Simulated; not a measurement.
Hs IV, configuration [Rn] 5f14 6d4 7s1. Method: scalar-relativistic Kohn-Sham, PBE, spin-polarised, spherical densities, finite nucleus; open shells are filled with parallel spins first (spin-orbit coupling, left out, can overturn this in heavy ions); Fermi nuclear charge, rms radius 5.97 fm (estimated from 0.836 A^(1/3) + 0.57 fm); computed with a radial shooting solver on a logarithmic mesh with Libxc functionals.

X-ray form factor f0, the Fourier transform of the density (f0(0) = 105):

| sin(theta)/lambda (1/angstrom) | f0 (electrons) |
|---|---|
| 0.05 | 104.008 |
| 0.1 | 101.240 |
| 0.15 | 97.213 |
| 0.2 | 92.512 |
| 0.25 | 87.608 |
| 0.3 | 82.791 |
| 0.4 | 73.923 |
| 0.5 | 66.287 |
| 0.6 | 59.837 |
| 0.8 | 49.854 |
| 1 | 42.671 |
| 1.25 | 36.147 |
| 1.5 | 31.154 |
| 2 | 23.312 |

Timing: the run behind this needed 0.48 s on one thread (processor not recorded).
